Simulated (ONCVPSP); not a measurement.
## potassium (K): ONCV pseudisation with PBE, scalar-relativistic reference atom.

ONCVPSP 4.0.1 was run on this input:

```
# ATOM AND REFERENCE CONFIGURATION
# atsym  z   nc   nv     iexc    psfile
  K 19.00    3    3        4      upf
#
#   n    l    f
    1    0    2.00
    2    0    2.00
    2    1    6.00
    3    0    2.00
    3    1    6.00
    4    0    1.00
#
# PSEUDOPOTENTIAL AND OPTIMIZATION
# lmax
    2
#
#   l,   rc,      ep,       ncon, nbas, qcut
    0    1.85    0.00    4    7    8.00
    1    1.75    0.00    4    7    9.80
    2    1.75    0.16    4    9    5.00
#
# LOCAL POTENTIAL
# lloc, lpopt,  rc(5),   dvloc0
    4    5    1.45    6.00
#
# VANDERBILT-KLEINMAN-BYLANDER PROJECTORs
# l, nproj, debl
    0    2    2.30
    1    2    2.40
    2    3    0.90
#
# MODEL CORE CHARGE
# icmod, fcfact, rcfact
    2    0.45    0.85
#
# LOG DERIVATIVE ANALYSIS
# epsh1, epsh2, depsh
   -3.00    5.00    0.02
#
# OUTPUT GRID
# rlmax, drl
    6.00    0.01
#
# TEST CONFIGURATIONS
# ncnf
    4
# nvcnf
#   n    l    f
    3
    3    0    2.00
    3    1    6.00
    4    0    0.00
#
    3
    3    0    2.00
    3    1    6.00
    4    0    0.50
#
    4
    3    0    2.00
    3    1    6.00
    4    0    0.00
    4    1    1.00
#
    3
    3    0    2.00
    3    1    5.00
    4    0    1.00
#
```

Command:

```bash
oncvpsp.x < K.dat > K.out
```

Output (shortened: citation, most of the input echo, consistency checks and plot data are left out):

```
ONCVPSP  (Optimized Norm-Conservinng Vanderbilt PSeudopotential)
scalar-relativistic version 4.0.1

#   n    l    f        energy (Ha)
    1    0    2.00    -1.2944038E+02
    2    0    2.00    -1.2987412E+01
    2    1    6.00    -1.0294176E+01
    3    0    2.00    -1.2988362E+00
    3    1    6.00    -6.9138552E-01
    4    0    1.00    -8.5222953E-02

Reference configufation results
  iterations    25
  all-electron total energy (Ha)   -6.02086749D+02

Begin loop to  construct optimized pseudo wave functions
and semi-local pseudopoentials for all angular momenta

Calculating optimized projector #   1

 for l=   0

    Fraction of norm inside rc  0.883342
    Optimizing pswf for qcut=   8.00 a_B^-1,  ecut=  31.99 Ha
    Residual kinetic energy error=  4.89D-08 Ha

    Energy error per electron        Cutoff
         Ha          eV             Ha
         0.01000     0.27211       12.32
         0.00100     0.02721       17.37
         0.00010     0.00272       21.45
         0.00001     0.00027       24.85

Calculating optimized projector #   2

 for l=   0

    Fraction of norm inside rc  0.024455
    Optimizing pswf for qcut=   8.00 a_B^-1,  ecut=  31.99 Ha
    Residual kinetic energy error=  3.93D-09 Ha

    Energy error per electron        Cutoff
         Ha          eV             Ha
         0.01000     0.27211        2.58
         0.00100     0.02721       12.47
         0.00010     0.00272       17.87
         0.00001     0.00027       22.10

   Wellstate for l =  1  n =  5
     eigenvalue =   1.7086
     asymptotic potential =   2.2086
     half-point radius =  3.7913

Calculating optimized projector #   1

 for l=   1

    Fraction of norm inside rc  0.747472
    Optimizing pswf for qcut=   9.80 a_B^-1,  ecut=  48.03 Ha
    Residual kinetic energy error=  1.24D-08 Ha

    Energy error per electron        Cutoff
         Ha          eV             Ha
         0.01000     0.27211        8.49
         0.00100     0.02721       12.05
         0.00010     0.00272       26.32
         0.00001     0.00027       33.35

Calculating optimized projector #   2

 for l=   1

    Fraction of norm inside rc  0.096323
    Optimizing pswf for qcut=   9.80 a_B^-1,  ecut=  48.03 Ha
    Residual kinetic energy error=  1.14D-08 Ha

    Energy error per electron        Cutoff
         Ha          eV             Ha
         0.01000     0.27211        8.72
         0.00100     0.02721       12.32
         0.00010     0.00272       26.78
         0.00001     0.00027       34.05

   Wellstate for l =  2  n =  3
     eigenvalue =   0.1600
     asymptotic potential =   0.6600
     half-point radius =  3.5269

   Wellstate for l =  2  n =  4
     eigenvalue =   1.0600
     asymptotic potential =   1.5600
     half-point radius =  3.4806

   Wellstate for l =  2  n =  5
     eigenvalue =   1.9600
     asymptotic potential =   2.4600
     half-point radius =  3.9779

Calculating optimized projector #   1

 for l=   2

    Fraction of norm inside rc  0.481481
    Optimizing pswf for qcut=   5.01 a_B^-1,  ecut=  12.54 Ha
    Residual kinetic energy error=  1.66D-02 Ha

    Energy error per electron        Cutoff
         Ha          eV             Ha
         0.01000     0.27211       14.29
         0.00100     0.02721       86.28
         0.00010     0.00272      103.00
         0.00001     0.00027      134.90

Calculating optimized projector #   2

 for l=   2

    Fraction of norm inside rc  0.257100
    Optimizing pswf for qcut=   5.01 a_B^-1,  ecut=  12.54 Ha
    Residual kinetic energy error=  3.89D-02 Ha

    Energy error per electron        Cutoff
         Ha          eV             Ha
         0.01000     0.27211       15.15
         0.00100     0.02721       31.30
         0.00010     0.00272       89.54
         0.00001     0.00027      131.89

Calculating optimized projector #   3

 for l=   2

    Fraction of norm inside rc  0.125189
    Optimizing pswf for qcut=   5.01 a_B^-1,  ecut=  12.54 Ha
    Residual kinetic energy error=  6.29D-02 Ha

    Energy error per electron        Cutoff
         Ha          eV             Ha
         0.01000     0.27211       16.44
         0.00100     0.02721       32.30
         0.00010     0.00272      103.99
         0.00001     0.00027      149.23

Construct Vanderbilt / Kleinmman-Bylander projectors

B matrix Hermiticity error, ll=   0
   1   2    4.0091E-05

  Orthonormal projector coefficients  5.0804E+00 -1.7155E+00

B matrix Hermiticity error, ll=   1
   1   2   -1.4938E-04

  Orthonormal projector coefficients -3.1422E+00 -9.5386E-01

B matrix Hermiticity error, ll=   2
   1   2    5.3065E-05
   1   3   -7.5800E-05
   2   3    4.1535E-05

  Orthonormal projector coefficients -6.6914E+01 -6.6853E+00 -2.8580E+00

Model core correction analysis
  based on d2Exc/dn_idn_j

d2excae - all-electron derivatives

   -3.771206D-02   -3.310355D-02   -1.761937D-03
   -3.310405D-02   -3.090557D-02   -2.535976D-03
   -1.760706D-03   -2.532766D-03   -3.551127D-02

d2excps - pseudofunction derivatives with no core correction

   -3.990879D-02   -3.457522D-02   -1.912173D-03
   -3.457606D-02   -3.225618D-02   -2.624048D-03
   -1.910940D-03   -2.620850D-03   -3.551979D-02

rms 2nd derivative error    1.107709E-03

amplitude prefactor, scale prefactor
   13.5612    1.1400

d2excps - pseudofunction derivatives with core correction

   -3.679118D-02   -3.334528D-02   -1.720535D-03
   -3.334563D-02   -3.172382D-02   -2.537811D-03
   -1.719297D-03   -2.534606D-03   -3.550885D-02

rms 2nd derivative error    4.265866E-04

Pseudoatom total energy  -28.406075

Diagnostic tests using Vanderbilt-Kleinman-Bylander pseudopotentials
  1 or more projectors used as specified by nproj input data

   l    rcore       rmatch      e in        delta e   norm test  slope test

   0   1.8537383   1.9100218  -1.2988362  -0.0000003   1.0000728   1.0000736
   0   1.8537383   1.9100218  -0.0852230   0.0000008   1.0000233   1.0000201

   1   1.7565746   1.8099080  -0.6913855  -0.0000044   1.0000556   1.0000647
   1   1.7565746   1.8099080   1.7086145   0.0000236   1.0001532   1.0001532

   2   1.7565746   1.8099080   0.1600000   0.0000017   1.0000649   1.0000649
   2   1.7565746   1.8099080   1.0600000  -0.0000002   1.0001122   1.0001122
   2   1.7565746   1.8099080   1.9600000   0.0000126   1.0001455   1.0001455

 Testing for bound ghosts
   n   l    E NL Schr. Eq   E Basis Diag.   E Cutoff

   1   0       -1.298836       -1.298816     55.08
   2   0       -0.085222        0.037924     55.08

   2   1       -0.691390       -0.691012     72.10

 Testing for highly-localized positive-energy ghosts
       l    <radius>/rc     E Basis Diag.   E Cutoff

       2        0.870746        6.144828    179.31  WARNING - GHOST(+)

       2        0.352813       45.884282    179.31  WARNING - GHOST(+)

       2        0.789162       71.769711    179.31  WARNING - GHOST(+)

Test configuration 0

   n   l     f        eae           eps        diff
   1   0  2.0000 -129.44038251
   2   0  2.0000  -12.98741239
   2   1  6.0000  -10.29417630
   3   0  2.0000   -1.29883616   -1.29883647   -3.09D-07
   3   1  6.0000   -0.69138552   -0.69138992   -4.40D-06
   4   0  1.0000   -0.08522295   -0.08522220    7.54D-07

    Total energies and differences
      AE_ref= -6.02086749D+02  AE_tst= -6.02086749D+02  dif=  0.00D+00
      PS_ref= -2.84060747D+01  PS_tst= -2.84060747D+01  dif=  3.20D-14
      PSP excitation error= -3.20D-14

Test configuration 1

   n   l     f        eae           eps        diff
   1   0  2.0000 -129.66739374
   2   0  2.0000  -13.21395340
   2   1  6.0000  -10.52072654
   3   0  2.0000   -1.52334603   -1.52343024   -8.42D-05
   3   1  6.0000   -0.91447343   -0.91449895   -2.55D-05

    Total energies and differences
      AE_ref= -6.02086749D+02  AE_tst= -6.01928226D+02  dif=  1.59D-01
      PS_ref= -2.84060747D+01  PS_tst= -2.82475474D+01  dif=  1.59D-01
      PSP excitation error= -3.93D-06

Test configuration 2

   n   l     f        eae           eps        diff
   1   0  2.0000 -129.54504890
   2   0  2.0000  -13.09187533
   2   1  6.0000  -10.39864742
   3   0  2.0000   -1.40249466   -1.40252427   -2.96D-05
   3   1  6.0000   -0.79458991   -0.79459975   -9.83D-06
   4   0  0.5000   -0.15740455   -0.15740451    3.97D-08

    Total energies and differences
      AE_ref= -6.02086749D+02  AE_tst= -6.02026429D+02  dif=  6.03D-02
      PS_ref= -2.84060747D+01  PS_tst= -2.83457530D+01  dif=  6.03D-02
      PSP excitation error= -1.21D-06

Test configuration 3

   n   l     f        eae           eps        diff
   1   0  2.0000 -129.49531323
   2   0  2.0000  -13.04238593
   2   1  6.0000  -10.34909875
   3   0  2.0000   -1.35323671   -1.35330570   -6.90D-05
   3   1  6.0000   -0.74498413   -0.74501512   -3.10D-05
   4   1  1.0000   -0.05098105   -0.05098105   -2.96D-09

    Total energies and differences
      AE_ref= -6.02086749D+02  AE_tst= -6.02029693D+02  dif=  5.71D-02
      PS_ref= -2.84060747D+01  PS_tst= -2.83490176D+01  dif=  5.71D-02
      PSP excitation error= -6.64D-07

Test configuration 4

   n   l     f        eae           eps        diff
   1   0  2.0000 -130.02009105
   2   0  2.0000  -13.54762447
   2   1  6.0000  -10.85682475
   3   0  2.0000   -1.78046452   -1.78072043   -2.56D-04
   3   1  5.0000   -1.15433056   -1.15368678    6.44D-04
   4   0  1.0000   -0.31609907   -0.31610200   -2.93D-06

    Total energies and differences
      AE_ref= -6.02086749D+02  AE_tst= -6.01170601D+02  dif=  9.16D-01
      PS_ref= -2.84060747D+01  PS_tst= -2.74900755D+01  dif=  9.16D-01
      PSP excitation error=  1.49D-04
```

The run took about 3.8 s on one core of a shared server CPU.
